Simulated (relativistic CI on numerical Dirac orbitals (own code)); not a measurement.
**Forbidden lines of Fr LX**

Calculated at this level of theory: Dirac-Coulomb-Breit CI, KLI orbitals optimised for each configuration, a model potential for QED, unscaled Slater integrals (own radial code, finite nucleus).

CI space (outside the closed core [Ne]): 3s²3p⁶3d¹⁰, 3s²3p⁶3d⁹4s, 3s²3p⁶3d⁹4p, 3s²3p⁶3d⁹4d, 3s²3p⁵3d¹⁰4s, 3s²3p⁶3d⁹4f, 3s²3p⁵3d¹⁰4p, 3s²3p⁶3d⁸4s², 3s²3p⁵3d¹⁰4d, 3s²3p⁶3d⁸4s4p, 3s3p⁶3d¹⁰4s, 3s²3p⁶3d⁹5s, 3s²3p⁵3d¹⁰4f, 3s²3p⁶3d⁸4p², 3s²3p⁶3d⁸4s4d, 3s²3p⁶3d⁹5p, 3s²3p⁵3d⁹4s², 3s3p⁶3d¹⁰4p, 3s²3p⁶3d⁸4p4d, 3s²3p⁶3d⁹5d, 3s²3p⁶3d⁹5f, 3s²3p⁵3d⁹4s4p, 3s²3p⁶3d⁹5g, 3s²3p⁶3d⁸4d², 3s3p⁶3d¹⁰4d, 3s²3p⁵3d⁹4p², 3s²3p⁵3d⁹4s4d, 3s3p⁶3d⁹4s², 3s3p⁶3d¹⁰4f, 3s²3p⁴3d¹⁰4s², 3s²3p⁵3d¹⁰5s, 3s²3p⁶3d⁹6s, 3s²3p⁵3d⁹4p4d, 3s²3p⁶3d⁹6p, 3s²3p⁵3d¹⁰5p, 3s²3p⁶3d⁹6d. Levels of other configurations are missing.

| λ vac (nm) | Lower | Upper | Type | A (s⁻¹) | gf | Branching (%) |
| --- | --- | --- | --- | --- | --- | --- |
| 0.26837 | 3s²3p⁶3d¹⁰ ¹S0 [1] | 3s3p⁶3d¹⁰4d ¹D2 [179] | E2 | 6.73e+11 | 3.63e-03 | 3.4 |
| 0.27524 | 3s²3p⁶3d¹⁰ ¹S0 [1] | 3s²3p⁵3d¹⁰4f ³F2 [163] | E2 | 2.48e+12 | 1.41e-02 | 20.2 |
| 0.32364 | 3s²3p⁶3d¹⁰ ¹S0 [1] | 3s²3p⁵3d¹⁰4f ¹D2 [82] | E2 | 2.05e+12 | 1.61e-02 | 37.8 |
| 0.36779 | 3s²3p⁶3d¹⁰ ¹S0 [1] | 3s²3p⁵3d¹⁰4p ³P2 [62] | E2 | 1.10e+11 | 1.11e-03 | 2.1 |
| 0.39644 | 3s²3p⁶3d¹⁰ ¹S0 [1] | 3s²3p⁶3d⁹4d ³D2 [38] | E2 | 8.59e+10 | 1.01e-03 | 5.7 |
| 0.40268 | 3s²3p⁶3d¹⁰ ¹S0 [1] | 3s²3p⁶3d⁹4d ³F2 [32] | E2 | 7.29e+10 | 8.86e-04 | 2.7 |
| 0.40926 | 3s²3p⁶3d⁹4s ³D3 [2] | 3s²3p⁶3d⁸4s4d ³P2 [379] | E2 | 1.05e+11 | 1.31e-03 | 9.5 |
| 0.40948 | 3s²3p⁶3d⁹4s ¹D2 [3] | 3s²3p⁶3d⁸4s4d ¹F3 [380] | E2 | 4.84e+10 | 8.51e-04 | 5.0 |
| 0.41051 | 3s²3p⁶3d⁹4s ¹D2 [3] | 3s²3p⁶3d⁸4s4d ³F4 [376] | E2 | 5.63e+10 | 1.28e-03 | 5.0 |
| 0.41062 | 3s²3p⁶3d⁹4s ¹D2 [3] | 3s²3p⁶3d⁸4s4d ³P2 [375] | E2 | 4.00e+10 | 5.05e-04 | 4.0 |
| 0.41064 | 3s²3p⁶3d⁹4s ³D3 [2] | 3s²3p⁶3d⁸4s4d ³F4 [373] | E2 | 3.67e+10 | 8.36e-04 | 5.5 |
| 0.41082 | 3s²3p⁶3d⁹4s ³D3 [2] | 3s²3p⁶3d⁸4s4d ³D3 [370] | E2 | 4.05e+10 | 7.16e-04 | 4.6 |
| 0.41172 | 3s²3p⁶3d⁹4s ³D3 [2] | 3s²3p⁶3d⁸4s4d ³G5 [367] | E2 | 6.19e+10 | 1.73e-03 | 9.1 |
| 0.41558 | 3s²3p⁶3d¹⁰ ¹S0 [1] | 3s²3p⁶3d⁹4d ¹D2 [25] | E2 | 9.49e+10 | 1.23e-03 | 13.8 |
| 0.48467 | 3s²3p⁶3d⁹4s ¹D2 [3] | 3s²3p⁶3d⁸4s² ¹G4 [224] | E2 | 1.58e+10 | 5.00e-04 | 27.1 |
| 0.48592 | 3s²3p⁶3d⁹4p ³F°3 [5] | 3s²3p⁶3d⁸4s4p ³H°5 [247] | E2 | 1.81e+10 | 7.06e-04 | 37.4 |
| 0.51475 | 3s²3p⁶3d⁹4s ¹D2 [3] | 3s²3p⁶3d⁸4s² ¹D2 [189] | E2 | 3.18e+10 | 6.32e-04 | 64.8 |
| 0.51663 | 3s²3p⁶3d⁹4s ³D3 [2] | 3s²3p⁶3d⁸4s² ³F4 [187] | E2 | 2.72e+10 | 9.81e-04 | 67.4 |
| 0.51788 | 3s²3p⁶3d⁹4p ³P°2 [4] | 3s²3p⁶3d⁸4s4p ³D°3 [204] | E2 | 3.36e+10 | 9.46e-04 | 37.0 |
| 0.51829 | 3s²3p⁶3d⁹4p ³F°3 [5] | 3s²3p⁶3d⁸4s4p ³G°4 [203] | E2 | 3.04e+10 | 1.10e-03 | 43.0 |

Terms are leading LS components. Brackets give the number of a level in order of energy, since labels repeat. The list gives strong lines, with weight on those to low levels, among the lowest 400 of 2285 levels, so that lines to higher ones, which can be the strongest, are missing. Levels whose partners in the same complex of configurations lie outside the list can be far off, and so can their lines. Rates are taken at the computed energies, electric ones in the length gauge.

At this charge energies of transitions that change n are usually good to better than 1 %, and those within a shell (Δn = 0) to a few per cent.

LS names give the leading component of a level, which can be under half, so a name can repeat, a term be missing and a line seem to break the LS rules.

Timing: the run behind this took 5.6 s of wall time on one thread (processor not recorded).
